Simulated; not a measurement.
Candidate structures and what became of them. C2H8Al2, drawn as [CH3][AlH][CH2][AlH2]. Multiplicity 1 throughout.

Start A:

```xyz
12

C      0.3605     1.7974    -0.6179
Al     0.9951    -0.0702    -0.8850
C      0.1425    -1.5565     0.1266
Al    -1.2877    -0.8137     1.2947
H     -0.7128     1.8662    -0.8897
H      0.9509     2.4819    -1.2610
H      0.4934     2.0828     0.4458
H      2.1898    -0.3739    -1.8993
H      0.9045    -2.0677     0.7499
H     -0.3015    -2.2812    -0.5863
H     -2.5158    -0.0241     0.6486
H     -1.2189    -1.0411     2.8737
```
Charge 0, spin multiplicity 1.

Method: PBE0/def2-TZVP, restricted as run.

```
                                                                                     start  first stationary point  final structure  point group; torsions C1-Al2-C3-Al4, H5-C1-Al2-C3, Al2-C3-Al4-H11 (°)  ΔE (kcal/mol)
-  ---------------------------------------------------------------------------------------  ----------------------  ---------------  ---------------------------------------------------------------------  -------------
A     torsions set: C1-Al2-C3-Al4 = 0 deg, H5-C1-Al2-C3 = -60 deg, Al2-C3-Al4-H11 = 60 deg                 minimum       same bonds                                                         C1; -90, 1, 88            0.0
B  torsions set: C1-Al2-C3-Al4 = 60 deg, H5-C1-Al2-C3 = 180 deg, Al2-C3-Al4-H11 = -120 deg                 minimum       same bonds                                                       C1; 90, 118, -88            0.0
C    torsions set: C1-Al2-C3-Al4 = 120 deg, H5-C1-Al2-C3 = 0 deg, Al2-C3-Al4-H11 = -60 deg                 minimum       same bonds                                                        C1; 90, -1, -88            0.0
D     torsions set: C1-Al2-C3-Al4 = 0 deg, H5-C1-Al2-C3 = 0 deg, Al2-C3-Al4-H11 = -120 deg                 minimum       same bonds                                                        C1; -90, 4, -91            0.0
E                                                      force-field geometry of the drawing                 minimum       same bonds                                                      C1; -90, 130, -91            0.0
```

ΔE is the electronic energy of the final structure above the lowest one found. Bonds are judged by distance (1.2 times the sum of covalent radii, 1.32 for bridging hydrogen, 1.5 where pieces are held stiffly; atoms across a flat four-ring of two O, N, S or halogen bridges, and doubly bridged s-block atoms, are not joined). These are local relaxations, not a global search.
